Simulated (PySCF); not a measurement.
Here is a job for PySCF.
```python
from pyscf import gto, scf, mp

mol = gto.M(
    atom='''
C     0.001280   -0.213169   -1.078047
Cl   -0.000672    0.111933    0.566070
H     0.942726   -0.308186   -1.577080
H    -0.938979   -0.315655   -1.577838
''',
    basis='aug-cc-pvdz',
    charge=0,
    spin=1,
    verbose=3,
)

mf = scf.UHF(mol)
mf.kernel()

pt = mp.MP2(mf)
pt.kernel()
print('E(MP2) = %.10f' % pt.e_tot)
```

Q: Give the MP2 correlation energy at the level MP2/aug-cc-pVDZ (PySCF).

A: -0.2804 Eh

Q: Predict the nuclear repulsion energy from MP2/aug-cc-pVDZ.

A: 45.9864 Eh

Q: What is the computed number of basis functions (MP2/aug-cc-pVDZ)?

A: 68

Q: Give the total energy at the level MP2/aug-cc-pVDZ.

A: -498.7699 Eh

Q: Give the SCF-reference dipole moment at the level MP2/aug-cc-pVDZ.

A: 1.41 D

Q: What is the computed SCF-reference <S^2> (MP2/aug-cc-pVDZ)?

A: 0.766

These values belong to the state on which the SCF converged, which isn't shown to be the lowest.
